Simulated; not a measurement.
Valence configurations of At I. Calculated with a radial shooting solver on a logarithmic mesh with Libxc functionals: Dirac Kohn-Sham, PBEsol, spin-unpolarised, spherical densities, point nucleus; open shells fill j = l - 1/2 first. Energies are relative to [Hg] 6p5; eigenvalues in eV.

| valence | E (eV) | e(4f5/2) | e(4f7/2) | e(5d3/2) | e(5d5/2) | e(6p1/2) |
|---|---|---|---|---|---|---|
| [Hg] 6p5 | 0.000 | -196.97 | -190.48 | -41.418 | -37.500 | -8.751 |
| [Xe] 4f14 5d9 6s2 6p6 | 33.568 | -203.62 | -197.12 | -46.255 | -42.190 | -10.149 |
| [Xe] 4f14 5d10 6s1 6p6 | 13.536 | -198.92 | -192.43 | -43.198 | -39.256 | -9.620 |
| [Xe] 4f14 5d9.5 6s1.5 6p6 | 23.302 | -201.26 | -194.76 | -44.721 | -40.718 | -9.883 |
| [Xe] 4f13 5d10 6s2 6p6 | 194.90 | -218.69 | -212.03 | -48.510 | -44.237 | -10.247 |
| [Xe] 4f13.5 5d10 6s2 6p5.5 | 94.885 | -207.76 | -201.18 | -44.941 | -40.846 | -9.500 |

NIST lists [Hg] 6p5 as the ground configuration; this level of theory agrees among the configurations tried. The energies are those of spherical spin-averaged densities, not of single terms.

Timing: 6 timed runs behind this took 0.14 s of wall time each, on one thread (processor not recorded).
